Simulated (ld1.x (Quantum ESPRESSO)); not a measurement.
**Pseudopotential generation for I (Z = 53): PAW, PBE, scalar-relativistic.**

Input for ld1.x (Quantum ESPRESSO) 7.5:

```
&input
   title='I', zed=53., rel=1, dft='PBE', iswitch=3,
   config='[Kr] 4d10 5s2 5p4',
   nld=3, rlderiv=2.00, eminld=-6.0, emaxld=5.0, deld=0.02
 /
 &inputp
   pseudotype=3, lpaw=.true., tm=.true., lloc=-1, rcloc=1.25,
   nlcc=.false.,
   which_augfun='BESSEL', rmatch_augfun=0.75,
   file_pseudopw='I.UPF', file_wfcaegen='ae.wfc', file_wfcncgen='nc.wfc', file_beta='beta', file_chi='chi', file_wfcusgen='us.wfc'
 /
6
5S  1  0   2.00   0.00  1.25  1.60  0.0
5S  1  0   0.00  -0.35  1.25  1.60  0.0
5P  2  1   4.00   0.00  1.45  1.85  0.0
5P  2  1   0.00   1.40  1.45  1.85  0.0
4D  3  2  10.00   0.00  0.95  1.05  0.0
4D  3  2   0.00  -2.20  0.95  1.05  0.0
 &test
   configts(1)='4d10 5s2 5p4'
 /
```

Command:

```bash
ld1.x < I.in > I.out
```

Resulting log (shortened: banner, matrices, multipoles, cross overlaps and the repeated all-electron block are left out):

```
[... start of the log left out ...]
     s(3D/3D) =  1.000000  <r> =   0.2886  <r2> =    0.0986  r(max) =   0.2327
     s(4D/4D) =  1.000000  <r> =   0.9202  <r2> =    0.9913  r(max) =   0.7825
     s(5S/5S) =  1.000000  <r> =   1.9215  <r2> =    4.1662  r(max) =   1.6984
     s(5P/5P) =  1.000000  <r> =   2.3237  <r2> =    6.1533  r(max) =   1.9733

     ------------------------ End of All-electron run ------------------------

     --------------------- Generating PAW atomic setup --------------------

      Generating local potential from pseudized AE potential:
      Matching radius rcloc =   1.2500

      Local pseudo, rcloc= 1.258 Estimated cut-off energy=    15.54 Ry

      Computing core charge for PAW:

       r > 0.56 : true rho core
       r < 0.56 : rho core = a sin(br)/r    a=  36.38  b=   3.92

      Integrated core pseudo-charge :  12.13
      Wfc-us  5S rcutus= 1.616  Estimated cut-off energy=    16.62 Ry
      Wfc-us  5S rcutus= 1.616  Estimated cut-off energy=    18.71 Ry
      Wfc-us  5P rcutus= 1.831  Estimated cut-off energy=    21.85 Ry
      Wfc-us  5P rcutus= 1.831  Estimated cut-off energy=    25.99 Ry
      Wfc-us  4D rcutus= 1.056  Estimated cut-off energy=   103.98 Ry
      Wfc-us  4D rcutus= 1.056  Estimated cut-off energy=   112.61 Ry

     Required augmentation: BESSEL   radius:    0.750000
     Suggested rho cutoff for augmentation: 174.79 Ry

 %%%%%%%%%%%%%%%%%%%%%%%%%%%%%%%%%%%%%%%%%%%%%%%%%%%%%%%%%%%%%%%%%%%%%%%%%%%%%%
     Error in routine new_paw_hamiltonian (1):
     negative rho
 %%%%%%%%%%%%%%%%%%%%%%%%%%%%%%%%%%%%%%%%%%%%%%%%%%%%%%%%%%%%%%%%%%%%%%%%%%%%%%

     stopping ...
```

The run stopped because the spherical valence density built from the smooth waves and the augmentation charge turned negative at some radius.

The run took about 0.12 s on one core of a shared server CPU.
